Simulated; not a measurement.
`C[NH][Al]([OH])[F]` + `BC` → `C[BH][Al]([OH])[F]` + CH₃NH₂  (formal exchange of groups at the Al–N bond)

Calculated with an electronic-structure code (gas phase, PBE0-D4/def2-TZVP geometries, no zero-point term in ΔE). CCSD(T)/CBS adds triple-zeta CCSD(T) − MP2 to the extrapolated MP2 energy (def2 sets, frozen cores). This one scheme is used for every species. DFT in def2-TZVPP. Each species was taken in one conformer, which may not be the lowest.

Problem. Is it downhill or uphill in electronic energy at CCSD(T)/CBS, and by how much? (Best estimate.)

Solution. The calculation gave: Uphill: ΔE = +1.17 eV.

Problem. What do these levels give: ωB97M-V, r2SCAN, MP2/def2-TZVPP, SCS-MP2/def2-TZVPP, MP2/def2-QZVPP, SCS-MP2/def2-QZVPP? (Estimate.)

Solution. The calculation gave: ωB97M-V 1.17, r2SCAN 1.18, MP2/def2-TZVPP 1.27, SCS-MP2/def2-TZVPP 1.26, MP2/def2-QZVPP 1.27, SCS-MP2/def2-QZVPP 1.27 eV.

Largest T1 diagnostic among the species: 0.012.

From PBE to PBE0 (25 % exact exchange), in def2-TZVPP and without D4, ΔE moves by +0.07 eV.

Wall-clock times of runs on species here: CCSD(T)/def2-TZVPP single point (4 runs), 7 s to 1.7 min each. They ran on 2 to 4 threads of Arm Neoverse V1 or Intel Xeon Platinum 8259CL (where recorded). Some shared hosts; development build.
